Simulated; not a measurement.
The numbers below are computed, except where a source is named.
N, configuration [He] 2s1.5 2p3 3s0.5 (fractional occupations, a model configuration). Level of theory: Dirac Kohn-Sham, LDA (Slater exchange, Perdew-Wang correlation), spin-unpolarised, spherical densities, finite nucleus; open shells are shared between the two j in proportion to 2j + 1; Fermi nuclear charge, rms radius 2.5582 fm (a radial shooting solver on a logarithmic mesh with Libxc functionals).

Unscreened Slater integrals over Kohn-Sham orbitals (eV). Large and small components are both included. Empty in this configuration: 3p1/2.

| integral | value |
|---|---|
| F0(3s1/2,3s1/2) | 4.0269 |
| F0(3s1/2,2p3/2) | 5.3906 |
| G1(3s1/2,2p3/2) | 0.29051 |
| F0(3s1/2,2p1/2) | 5.3909 |
| G1(3s1/2,2p1/2) | 0.29014 |
| F0(3s1/2,2s1/2) | 5.4062 |
| G0(3s1/2,2s1/2) | 0.20605 |
| F0(3s1/2,3p1/2) | 3.2937 |
| G1(3s1/2,3p1/2) | 1.9550 |
| F0(2p3/2,2p3/2) | 18.372 |
| F2(2p3/2,2p3/2) | 8.2117 |
| F0(2p3/2,2p1/2) | 18.382 |
| G2(2p3/2,2p1/2) | 8.2141 |
| F0(2p3/2,2s1/2) | 18.701 |
| G1(2p3/2,2s1/2) | 11.373 |
| F0(2p3/2,3p1/2) | 3.8886 |
| G2(2p3/2,3p1/2) | 0.12970 |
| F0(2p1/2,2p1/2) | 18.392 |
| F0(2p1/2,2s1/2) | 18.710 |
| G1(2p1/2,2s1/2) | 11.377 |
| F0(2p1/2,3p1/2) | 3.8888 |
| G0(2p1/2,3p1/2) | 0.14645 |
| F0(2s1/2,2s1/2) | 19.156 |
| F0(2s1/2,3p1/2) | 3.8934 |
| G1(2s1/2,3p1/2) | 0.13134 |
| F0(3p1/2,3p1/2) | 2.8756 |

The run behind this took 0.04 s on one thread (processor not recorded).
